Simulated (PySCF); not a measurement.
Cards and structures have been mixed up. Pair them.

Structures:
1. `N#C[SiH]1CCCC1`
2. `CC(=O)[O][Cu-][O]C(C)=O`
3. `C#C[C-](F)C#N`
4. `[F][Fe]([F])[F]` [sextet]
5. `[SiH3][CH2][AlH2-][Cl]`

Card P (geometry PBE0-D3(BJ)/def2-SVP):
* Rotational constants A, B, C: 5.521, 0.490, 0.453 GHz
* 13C chemical shifts (computed TMS as zero) by class (GIAO B3LYP/pcSseg-1 (pcSseg-2 on Cu)): 175.4 (2 C), 24.9 (2 C) ppm
* HOMO energy (B3LYP/pcSseg-1 (pcSseg-2 on Cu)): -1.58 eV
* Point group: C2h
* Largest of the computed one-bond spin–spin couplings (means over like bonds) (PBE/pcJ-1 (pcSseg-1 on Cu), spin–dipole term left out): 13C–1H +119.2 (×6) Hz

Card Q (geometry PBE0-D3(BJ)/def2-SVP):
* Rotational constants A, B, C: 5.819, 5.795, 2.903 GHz
* Dipole moment (PBE0-D3(BJ)/def2-SVP): 0.00 D by symmetry (numerical residue 0.01 D)
* Isotropic g value (unrestricted PBE0/IGLO-III on F, def2-TZVP with a decontracted core on Fe, mean-field spin–orbit): 2.0078
* Point group: D3h
* Largest isotropic hyperfine couplings (means over sets of like nuclei) (unrestricted PBE0/IGLO-III on F, def2-TZVP with a decontracted core on Fe, mean-field spin–orbit): 19F +61.6 (×3), 57Fe -4.4 MHz

Card R (geometry PBE0-D3(BJ)/def2-SVP):
- Rotational constants A, B, C: 10.786, 1.099, 1.041 GHz
- Point group: C1
- 13C chemical shifts (computed TMS as zero) by class (GIAO PBE0/pcSseg-1): -15.6 (1 C) ppm
- HOMO energy (PBE0/pcSseg-1): -2.89 eV
- Isotropic shieldings of nuclei other than C and H, by class (GIAO PBE0/pcSseg-1): 431 (1 Al), 425 (1 Si), 1023 (1 Cl) ppm

Card S (geometry GFN2-xTB):
- Rotational constants A, B, C: 4.115, 1.438, 1.306 GHz
- Static isotropic polarisability (wB97X-D/def2-SVPD): 83.8 au
- Strongest line among the 8 lowest singlet transitions (TDDFT wB97X-D/def2-SVPD): S5 at 8.03 eV (154 nm, f = 0.166)
- HOMO energy (wB97X-D/def2-SVPD): -10.42 eV
- Dipole moment (wB97X-D/def2-SVPD): 4.30 D
- Point group: C1
- Lowest singlet excitation (TDDFT wB97X-D/def2-SVPD): 7.08 eV (175 nm, f = 0.001)

Card T (geometry PBE0-D3(BJ)/def2-SVP):
* Rotational constants A, B, C: 6.341, 2.730, 1.916 GHz
* Largest of the computed one-bond spin–spin couplings (means over like bonds) (B3LYP/pcJ-1): 19F–13C -207.3, 13C–1H +175.9, 13C–13C +139.4, 13C–13C +133.8, 13C–13C +125.5, 15N–13C -18.6 Hz
* Isotropic shieldings of nuclei other than C and H, by class (GIAO PBE0/pcSseg-1): -95 (1 N), 470 (1 F) ppm
* HOMO energy (PBE0/pcSseg-1): -0.44 eV
* 13C chemical shifts (computed TMS as zero) by class (GIAO PBE0/pcSseg-1): 147.7 (1 C), 139.4 (1 C), 135.0 (1 C), 123.3 (1 C) ppm

Species are written as SMILES; each is one conformer at its optimised geometry, gas phase, non-relativistic unless stated; the electronic structure was computed with PySCF and density fitting. Hyperfine couplings of like nuclei are means over topologically equivalent atoms, whose single values can differ widely in one geometry; on GFN2-xTB geometries they can lie far from the values at a DFT minimum. NMR classes are plain means over equivalent atoms (diastereotopic ones count apart unless rotation or inversion swaps them), as if these changed places fast.

Problem. Which card belongs to which structure?

Solution. P = 2, Q = 4, R = 5, S = 1, T = 3. What ties each card to its structure:
- 1 (card S), C5H9NSi, monoisotopic mass 111.1 u, 7 heavy atoms: an asymmetric top with C = 1.306 GHz; polarisability 83.8 au for 60 electrons; dipole 4.30 D.
- 2 (card P), [C4H6CuO4]-, monoisotopic mass 181.0 u, 9 heavy atoms: 4 C in 2 classes; point group C2h; the least shielded carbon (175.4 ppm) is a carbon bonded to C and 2 O; an asymmetric top with C = 0.453 GHz, the lowest such constant on the cards.
- 3 (card T), [C4HFN]-, monoisotopic mass 82.0 u, 6 heavy atoms: 4 C in 4 classes; the least shielded carbon (147.7 ppm) is a carbon bonded to C and H; an asymmetric top with C = 1.916 GHz.
- 4 (card Q), FeF3, monoisotopic mass 112.9 u, 4 heavy atoms: point group D3h; an oblate symmetric top (constants that symmetry makes equal differ by optimisation noise) with C = 2.903 GHz, the highest such constant on the cards; a dipole under 0.05 D; an open shell with its largest isotropic coupling to 19F.
- 5 (card R), [CH7AlClSi]-, monoisotopic mass 109.0 u, 4 heavy atoms: 1 C in 1 class; an asymmetric top with C = 1.041 GHz.

Run times: 11 timed runs behind this (inputs of 4 to 16 atoms) needed 5.8 s to 6 min of wall time each (median 65 s), on one thread of various AMD EPYC, Arm Neoverse and Intel Xeon processors (where recorded). For example: PBE0/pcSseg-1 NMR shielding (2 runs, 7 to 11 atoms), 5.8 to 10 s each; B3LYP/pcJ-1 indirect spin-spin coupling (7 atoms), 20 s; PBE0-D3(BJ)/def2-SVP geometry optimisation (4 runs, 4 to 15 atoms), 20 s to 6 min each; B3LYP/pcSseg-1 Cu:pcSseg-2 NMR shielding (15 atoms), 96 s; TDDFT wB97X-D/def2-SVPD (16 atoms), 96 s; PBE/pcJ-1 Cu:pcSseg-1 indirect spin-spin coupling (15 atoms), 3.5 min. Each time covers all that its run computed. Some hosts were shared with other jobs, which can slow a run.
